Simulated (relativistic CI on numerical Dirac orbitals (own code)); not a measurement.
## Og⁸¹⁺: q coefficients and field-shift factors

Calculated at this level of theory: Dirac-Coulomb-Breit CI, separate exchange-only KLI orbitals for each configuration, derivatives by finite differences, unscaled Slater integrals, QED left out (own radial code, finite nucleus).

Configuration list (outside the closed core [Ar] 3d10): 4s2 4p6 4d, 4s2 4p6 4f, 4s2 4p5 4d2, 4s2 4p5 4d 4f, 4s 4p6 4d2, 4s 4p6 4d 4f. Double excitations out of closed p, d and f shells are left out; levels of such configurations are missing from the list, as are those of other unlisted configurations, and high levels can miss mixing partners.

With x = (α/α₀)² − 1 an excitation energy changes as ω = ω₀ + qx; K = 2q/ω₀ is the relative enhancement. Terms are leading LS components, so labels can repeat. The field-shift factor is F = δν/δ⟨r²⟩ for the transition from the lowest level.

Lowest level 4s2 4p6 4d 2D_3/2.

| Level | ω₀ (cm⁻¹) | q (cm⁻¹) | K | F (GHz/fm²) |
| --- | --- | --- | --- | --- |
| 4s2 4p6 4d 2D_5/2 | 1706923 | 1.804e+06 | 2.11 | 824 |
| 4s2 4p5 4d2 4D°_3/2 | 2646395 | 287900 | 0.218 | 940 |
| 4s2 4p5 4d2 4D°_1/2 | 2691677 | 307900 | 0.229 | 963 |
| 4s2 4p5 4d2 4F°_5/2 | 2708312 | 292500 | 0.216 | 941 |
| 4s2 4p5 4d2 2G°_7/2 | 2717557 | 283800 | 0.209 | 924 |
| 4s2 4p5 4d2 2P°_3/2 | 2866758 | 302600 | 0.211 | 960 |
| 4s2 4p5 4d2 4D°_5/2 | 4302854 | 2.085e+06 | 0.969 | 1750 |
| 4s2 4p5 4d2 4G°_9/2 | 4346654 | 2.084e+06 | 0.959 | 1730 |
| 4s2 4p5 4d2 4F°_7/2 | 4367723 | 2.09e+06 | 0.957 | 1750 |
| 4s2 4p5 4d2 4D°_3/2 | 4403044 | 2.095e+06 | 0.952 | 1770 |
| 4s2 4p5 4d2 4P°_5/2 | 4406749 | 2.091e+06 | 0.949 | 1760 |
| 4s2 4p5 4d2 2H°_11/2 | 4417060 | 2.08e+06 | 0.942 | 1730 |
| 4s2 4p5 4d2 2G°_7/2 | 4427417 | 2.084e+06 | 0.941 | 1760 |
| 4s2 4p5 4d2 2S°_1/2 | 4465133 | 2.091e+06 | 0.936 | 1770 |
| 4s2 4p5 4d2 2G°_7/2 | 4505945 | 2.089e+06 | 0.927 | 1790 |
| 4s2 4p5 4d2 4D°_5/2 | 4509065 | 2.085e+06 | 0.925 | 1780 |
| 4s2 4p5 4d2 4S°_3/2 | 4536352 | 2.097e+06 | 0.924 | 1790 |
| 4s2 4p5 4d2 2G°_9/2 | 4542582 | 2.085e+06 | 0.918 | 1780 |
| 4s2 4p6 4f 2F°_5/2 | 4568975 | 1.966e+06 | 0.86 | 1790 |
| 4s2 4p5 4d2 2D°_3/2 | 4752279 | 2.131e+06 | 0.897 | 1700 |
| 4s2 4p5 4d2 2P°_1/2 | 4820279 | 2.103e+06 | 0.873 | 1750 |
| 4s2 4p6 4f 2F°_5/2 | 5051431 | 1.966e+06 | 0.778 | 1830 |
| 4s2 4p6 4f 2F°_7/2 | 5357474 | 2.387e+06 | 0.891 | 2100 |

At this charge energies of transitions that change n are usually good to better than 1 %, and those within a shell (Δn = 0) to a few per cent.
